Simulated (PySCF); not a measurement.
**Cost of property runs on SMILES C[Se+](C)[B-](Br)(Br)Br, C$_{2}$H$_{6}$BBr$_{3}$Se**

Geometry:
```
atom   x (Å)   y (Å)   z (Å)
  C1   1.528   0.807  -0.138
 Se2  -0.137   0.211  -0.916
  C3  -0.002  -1.668  -0.484
  B4  -1.533   0.870   0.538
 Br5  -1.475   2.848   0.342
 Br6  -3.232   0.040  -0.079
 Br7  -0.952   0.241   2.332
  H8   2.361   0.400  -0.725
  H9   1.563   0.479   0.909
 H10   1.517   1.903  -0.190
 H11   0.184  -1.767   0.594
 H12   0.800  -2.115  -1.084
 H13  -0.972  -2.113  -0.741
```

Runs (PySCF with density-fitted X2C routines, SCF included, shared hosts):
```
run                         property                                                                                              level  basis functions                                           hardware
  1                   NMR shieldings  PBE/pcSseg-1 (x2c-TZVPall-2c with free s on Br, x2c-TZVPall-2c with free s on Se), spin–orbit X2C              341  1 thread of an AMD EPYC 9R45 96-Core, shared host
  2                   NMR shieldings      PBE/pcSseg-1 (x2c-TZVPall-2c with free s on Br, x2c-TZVPall-2c with free s on Se), scalar X2C              341  1 thread of an AMD EPYC 9R45 96-Core, shared host
  3                   NMR shieldings                                     PBE/pcJ-1 (dyall-v2z on Br, dyall-v2z on Se), non-relativistic              473        1 thread of an Arm Neoverse V1, shared host
  4                   NMR shieldings                                           PBE/pcJ-1 (dyall-v2z on Br, dyall-v2z on Se), scalar X2C              473        1 thread of an Arm Neoverse V1, shared host
  5                   NMR shieldings                                       PBE/pcJ-1 (dyall-v2z on Br, dyall-v2z on Se), spin–orbit X2C              473       2 threads of an Arm Neoverse V1, shared host
  6  spin–spin couplings from atom 5                                     PBE/pcJ-1 (dyall-v2z on Br, dyall-v2z on Se), non-relativistic              473        1 thread of an Arm Neoverse V1, shared host
  7  spin–spin couplings from atom 5                                       PBE/pcJ-1 (dyall-v2z on Br, dyall-v2z on Se), spin–orbit X2C              473       2 threads of an Arm Neoverse V1, shared host
  8  core binding energies (2 holes)                                       PBE/pcJ-1 (dyall-v2z on Br, dyall-v2z on Se), spin–orbit X2C              473       2 threads of an Arm Neoverse V1, shared host
```

**Question.** Roughly how long does each take and how much memory does it need?

**Answer.** 
```csv
run,wall time,peak memory (GiB),scalar SCF cycles,cycles in spinor form
1,110 s,2.1,12,7
2,45 s,1.6,12,0
3,65 s,2.1,13,0
4,92 s,2.1,14,0
5,4.3 min,2.7,14,7
6,60 s,2,13,3
7,3.2 min,2.5,14,7
8,3.8 min,2.8,14,28
```

Times from shared hosts are rough. Couplings, EPR and core holes use the spinor form of the SCF at every level.
